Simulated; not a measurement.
Cm I, configuration [Rn] 5f7 6d1 7s2. All-electron calculation, scalar-relativistic Kohn-Sham, PBEsol, spin-polarised, spherical densities, finite nucleus; open shells are filled with parallel spins first (spin-orbit coupling, left out, can overturn this in heavy ions); Fermi nuclear charge, rms radius 5.8153 fm; hard spherical wall at 4 bohr. Program: a radial shooting solver on a logarithmic mesh with Libxc functionals.

Local quantities along the radius. ELF = 1/(1 + alpha^2) is the electron localisation function; alpha = (tau - tau_W)/tau_unif compares the Pauli kinetic energy density with that of the uniform gas (summed over spins). tau is taken from the large components.

```
   r/bohr * ELF (the largest magnitude, 1, reaches the edge; | marks zero)
 0.001064 |                                                      *
 0.001219 |                                                      *
 0.001408 |                                                      *
 0.001626 |                                                      *
 0.001878 |                                                      *
 0.002151 |                                                      *
 0.002484 |                                                      *
 0.002869 |                                                      *
 0.003314 |                                                      *
 0.003796 |                                                      *
 0.004384 |                                                      *
 0.005063 |                                                     *
 0.005848 |                                                     *
   0.0067 |                                                    *
 0.007737 |                                                   *
 0.008936 |                                               *
  0.01032 |                                          *
  0.01182 |                                  *
  0.01365 |                          *
  0.01577 |                   *
  0.01821 |                 *
  0.02086 |                   *
   0.0241 |                         *
  0.02783 |                                *
  0.03214 |                                     *
  0.03682 |                                        *
  0.04252 |                                       *
  0.04911 |                                  *
  0.05672 |                          *
  0.06498 |                    *
  0.07504 |                   *
  0.08667 |                         *
   0.1001 |                                 *
   0.1147 |                                     *
   0.1324 |                                    *
   0.1529 |                           *
   0.1766 |                 *
   0.2024 |                  *
   0.2337 |                           *
   0.2699 |                                    *
   0.3117 |                                      *
   0.3571 |                                  *
   0.4124 |                       *
   0.4763 |                *
   0.5501 |                     *
   0.6302 |                               *
   0.7278 |                                  *
   0.8405 |                              *
   0.9707 |                         *
    1.112 |                       *
    1.284 |                         *
    1.483 |                           *
    1.713 |                         *
    1.963 |                      *
    2.267 |                     *
    2.618 |                          *
    3.023 |                              *
    3.464 |                        *
```

On this mesh the ELF has minima near r = 0.018, 0.075, 0.18, 0.48, 1.1, 2.3 bohr, which separate the shells, and maxima near 0.037 (0.74), 0.11 (0.70), 0.31 (0.71), 0.73 (0.64), 1.5 (0.51), 3.0 (0.57).

Self-consistent cycle (total energy in hartree, residual of the potential): 1: -31190.21126, 1e+01; 2: -31192.39562, 6e+00; 3: -31191.54362, 1e+00; 4: -31191.13374, 2e-01; 5: -31191.13761, 2e-02; 6: -31191.14276, 4e-03; 7: -31191.14288, 2e-03; 8: -31191.14291, 3e-04; 9: -31191.14291, 5e-05; 10: -31191.14291, 9e-06; 11: -31191.14291, 6e-07; 12: -31191.14291, 2e-08; 13: -31191.14291, 1e-08.

Timing: the run behind this took 0.48 s of wall time on one thread of Intel Xeon Platinum 8259CL. The host was shared with other jobs, which can slow a run.
